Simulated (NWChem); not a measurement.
```csv
,SMILES,formula,geometry optimised at
A,[CH3][AlH][F],CH4AlF,PBE0/def2-SVP
B,OB(P)O,BPH4O2,PBE0/def2-SVP
C,[CH3][Al]([F])[I],CH3AlFI,PBE0/def2-SVP
D,C#CC(F)=C=C,C5H3F,PBE-D3(BJ)/def2-SVP
```

Problem. Rank by vertical ionisation energy (ΔSCF), lowest first, as NWChem gives it at CAM-B3LYP/def2-SVP; def2 core potentials past Kr. Flexible species stand in one conformer each, which need not be the lowest.

Solution. D (9.13 eV), B (9.45 eV), C (10.16 eV), A (10.81 eV)
